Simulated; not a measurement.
Reaction (redistribution): `O[SiH2]/C=C\[SiH](O)O` + `FB([SiH3])Br` → `O[SiH2]B(F)Br` + `O[SiH](O)/C=C/[SiH3]`

Program: an electronic-structure code. Geometries: PBE0-D4/def2-TZVP. ΔE: electronic, gas phase. CBS: MP2 limit from def2 TZ/QZ plus the TZ coupled-cluster correction, frozen cores. Double bonds are as drawn, so ΔE can hold a change between cis and trans. DFT in def2-TZVPP. B3LYP here is the variant with VWN-RPA as its local correlation; programs differ in this. For Br outer-core shells are correlated without core-valence functions, which leaves a few kJ/mol of doubt a bond. Scalar relativity is left out up to krypton. One conformer a species, not always the lowest.

Is it downhill or uphill in electronic energy at CCSD(T)/CBS, and by how much? (Estimate.)

Computed: Uphill: ΔE = +11.8 kJ/mol.

What do these levels give: PBE0-D4, B3LYP-D4, PBE, r2SCAN, PBE0, B3LYP, MP2/def2-TZVPP, CCSD/def2-TZVPP, CCSD(T)/def2-TZVPP, MP2/def2-QZVPP, SCS-MP2/def2-QZVPP, MP2/CBS(def2)? (Best estimate.)

Computed: PBE0-D4 14.1, B3LYP-D4 15.5, PBE 11.5, r2SCAN 13.8, PBE0 10.7, B3LYP 9.3, MP2/def2-TZVPP 12.3, CCSD/def2-TZVPP 11.4, CCSD(T)/def2-TZVPP 13.3, MP2/def2-QZVPP 11.2, SCS-MP2/def2-QZVPP 9.1, MP2/CBS(def2) 10.9 kJ/mol.

Largest T1 diagnostic among the species: 0.012.

In def2-TZVPP, CCSD(T) changes the Hartree–Fock value by +11.1 kJ/mol (the triples alone add +1.8 kJ/mol) and MP2 changes it by +10.2 kJ/mol. The D4 term adds +6.2 kJ/mol with B3LYP and +3.4 kJ/mol with PBE0; it sums over pairs of atoms, weighted by their polarisabilities, and B3LYP, whose exchange is more repulsive, gets the larger term.

Wall-clock times of runs on species here (7 to 15 atoms): PBE0-D4/def2-TZVPP single point (4 runs), 1.9 to 29 s each on 2 to 4 threads, plus one NVIDIA H100 GPU for 2 of the runs; PBE0-D4/def2-TZVP vibrational analysis (2 runs), 72 s to 2.2 min each on 2 to 4 threads. They ran on various AMD EPYC, Arm Neoverse and Intel Xeon processors (where recorded). Some hosts and some GPUs were shared, so the times are rough. The program was a development build.
